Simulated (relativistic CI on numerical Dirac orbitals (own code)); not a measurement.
# Calculated levels, Fr LXXXV

These numbers are calculated, not measured: Dirac-Coulomb-Breit CI, KLI orbitals optimised for each configuration, a model potential for QED, unscaled Slater integrals (own radial code, finite nucleus).

Configurations in the expansion (outside the closed core 1s2): 2s, 2p, 3s, 3p, 3d, 4s, 4p, 4d, 4f, 5s, 5p, 5d, 5f, 5g, 6s, 6p, 6d. Levels of other configurations are missing.

The lowest level is 2s ²S1/2, with 100 % of that term; Hund's rules for 2s give ²S with J = 1/2, in agreement.

```csv
No.,Configuration,Term,J,E (Ry),%,Next component (%),Landé g,Lifetime (s)
1,2s,²S,1/2,0.00,100,,1.927,
2,2p,²P°,1/2,18.97,100,,0.591,6.53e-11
3,2p,²P°,3/2,253.57,100,,1.281,2.19e-14
4,3s,²S,1/2,1202.12,100,,1.970,1.38e-15
5,3p,²P°,1/2,1207.11,100,,0.634,6.23e-16
6,3p,²P°,3/2,1277.21,100,,1.310,1.07e-15
7,3d,²D,3/2,1278.06,100,,0.776,2.57e-16
8,3d,²D,5/2,1296.48,100,,1.178,2.98e-16
9,4s,²S,1/2,1610.51,100,,1.984,2.11e-15
10,4p,²P°,1/2,1612.49,100,,0.648,1.09e-15
11,4p,²P°,3/2,1641.77,100,,1.321,1.71e-15
12,4d,²D,3/2,1642.14,100,,0.786,5.85e-16
13,4f,²F°,5/2,1649.98,100,,0.844,1.29e-15
14,4d,²D,5/2,1649.98,100,,1.188,6.87e-16
15,4f,²F°,7/2,1653.72,100,,1.131,1.35e-15
16,5s,²S,1/2,1794.83,100,,1.991,3.41e-15
17,5p,²P°,1/2,1795.81,100,,0.655,1.87e-15
18,5p,²P°,3/2,1810.64,100,,1.326,2.82e-15
19,5d,²D,3/2,1810.83,100,,0.791,1.11e-15
20,5d,²D,5/2,1814.85,100,,1.192,1.32e-15
21,5f,²F°,5/2,1814.85,100,,0.849,2.45e-15
22,5g,²G,7/2,1816.77,100,,0.881,4.32e-15
23,5f,²F°,7/2,1816.78,100,,1.135,2.58e-15
24,5g,²G,9/2,1817.91,100,,1.104,4.42e-15
25,6s,²S,1/2,1893.09,100,,1.995,5.38e-15
26,6p,²P°,1/2,1893.64,100,,0.658,3.05e-15
27,6p,²P°,3/2,1902.15,100,,1.328,4.48e-15
28,6d,²D,3/2,1902.26,100,,0.794,1.91e-15
29,6d,²D,5/2,1904.59,100,,1.195,2.25e-15
```

Energies count from the lowest computed level; ° marks odd parity; lifetimes are radiative, by E1, M1, E2, M2 decay to levels of this space only.

The mean weight of the leading LS term, summed over parents, in these 29 levels is 100 %, and that of the leading jj configuration (from the same eigenvectors) 100 %.

At this charge energies of transitions that change n are usually good to better than 1 %, and those within a shell (Δn = 0) to a few per cent.

Time and hardware: the calculation behind this took 0.93 s (wall time) on one thread (processor not recorded).
